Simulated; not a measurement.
Au(NCMe)Cl (C2H3AuClN), relaxed as a singlet with RKS PBE0-D4/def2-SVP, starting from the GFN2-xTB geometry. Force threshold 0.02 eV/Å.

In the def2 sets Au takes a core potential; there is no spin–orbit coupling.

Start:

Cartesian coordinates in Å:
```
Au 2.384 1.170 -0.552
N 0.727 0.347 -0.155
C -0.285 -0.146 0.073
C -1.539 -0.758 0.360
H -2.072 -0.951 -0.571
H -2.135 -0.095 0.987
H -1.374 -1.700 0.884
Cl 4.295 2.133 -1.027
```

(1) Estimate the energy that the relaxation releases and the steps that it takes.

(2) Does the start keep its bonding?

(3) Predict the relaxed structure.

Answers

(1) 0.12 eV, in 4 steps; 7.5 s on 4 threads of Arm Neoverse V2 on a shared host. No frequencies were taken in this run, so the end may be a saddle point.

(2) By distances, no bond broke or formed. The bond that changes most is Au1–N2, from 1.89 to 1.98 Å (atoms count from 1).

(3) 
```tsv
atom	x (Å)	y (Å)	z (Å)
Au1	2.4499	1.2071	-0.5726
N2	0.7136	0.3443	-0.1567
C3	-0.3006	-0.1527	0.0758
C4	-1.5725	-0.7758	0.3689
H5	-2.1169	-0.9741	-0.5660
H6	-2.1783	-0.1112	1.0020
H7	-1.4114	-1.7262	0.8981
Cl8	4.4162	2.1884	-1.0496
```
Bond lengths: 1 × Au–N 1.98 Å; 1 × Au–Cl 2.25 Å; 1 × C–N 1.15 Å; 1 × C–C 1.45 Å; 3 × C–H 1.10 Å.
